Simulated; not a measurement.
Frontier orbitals of CH4OSSi (`O[SiH2]C=S`).

Charge 0, multiplicity 1. The structure was optimised at the PBE0-D4/def2-TZVP level. It is one conformer, not always the lowest. Basis def2-TZVPP, the Gaussian-basis code of the program.

Orbital energies of one run (eV). Highest occupied ones, from the top: -5.64, -7.31, -8.16, -8.44, -9.19, -9.51, -10.51, -11.84, -13.52, -15.05, -20.10, -25.13, -94.61, -94.63. Empty: -3.86, -0.52, 0.32, 0.89, 1.26, 1.94.

Q: Which functional gave them?
A. r2SCAN0
B. PBE0
C. revPBE
D. BHLYP

A: C. HOMO energies: revPBE -5.64, r2SCAN0 -7.03, BHLYP -7.97, PBE0 -6.89 eV.

Wall-clock time of a run on this molecule: PBE0-D4/def2-TZVP vibrational analysis, 2.2 min. It ran on 2 threads of Arm Neoverse V1. Shared host; development build.
